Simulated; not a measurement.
Species: Pa V. Configuration: [Hg] 5f2 6p5 (not the ground configuration).

Calculated with a radial shooting solver on a logarithmic mesh with Libxc functionals: Dirac Kohn-Sham, LDA (Slater exchange, Perdew-Wang correlation), spin-unpolarised, spherical densities, point nucleus; open shells fill j = l - 1/2 first.

Energy parts (eV):
| part | energy |
|---|---|
| total | -742466.37 |
| kinetic | 905552.43 |
| electron-nucleus | -1910215.82 |
| Hartree | 274555.30 |
| exchange-correlation | -12358.28 |

Orbitals (lengths in bohr, moments of r in powers of bohr):
orbital	occ.	eigenvalue (eV)	<r>	small-component weight
1s1/2	2	-112745.7	0.01387	1.24e-01
2s1/2	2	-20998.18	0.05747	2.92e-02
2p1/2	2	-20242.82	0.04661	2.93e-02
2p3/2	4	-16618.94	0.05671	2.49e-02
3s1/2	2	-5305.484	0.1496	1.00e-02
3p1/2	2	-4962.452	0.1407	9.96e-03
3p3/2	4	-4130.021	0.1589	8.66e-03
3d3/2	4	-3584.390	0.1370	8.55e-03
3d5/2	6	-3414.485	0.1424	8.23e-03
4s1/2	2	-1366.681	0.3258	3.62e-03
4p1/2	2	-1212.881	0.3243	3.52e-03
4p3/2	4	-996.8264	0.3608	3.01e-03
4d3/2	4	-751.1322	0.3580	2.80e-03
4d5/2	6	-711.2919	0.3690	2.68e-03
4f5/2	6	-388.3503	0.3597	2.34e-03
4f7/2	8	-378.0785	0.3652	2.29e-03
5s1/2	2	-328.3528	0.6821	1.15e-03
5p1/2	2	-269.1395	0.7110	1.06e-03
5p3/2	4	-218.5089	0.7909	8.85e-04
5d3/2	4	-132.0468	0.8908	6.95e-04
5d5/2	6	-124.5885	0.9193	6.57e-04
6s1/2	2	-79.9213	1.489	2.87e-04
6p1/2	2	-62.4863	1.645	2.35e-04
6p3/2	3	-53.4882	1.840	1.90e-04
5f5/2	2	-36.7171	1.410	2.94e-04
5f7/2	0	-35.9088	1.438	2.83e-04
6d3/2	0	-32.3309	2.375	1.15e-04
6d5/2	0	-31.3706	2.441	1.09e-04
7s1/2	0	-29.6015	3.093	8.06e-05

The highest occupied level is 5f5/2 at -36.717 eV. Summed over all electrons, <r^2> = 46.65 bohr^2, which gives a Langevin (diamagnetic) susceptibility term of -36.9 x 10^-6 cm^3/mol.

Timing: the calculation behind this needed 0.28 s on one thread (processor not recorded).
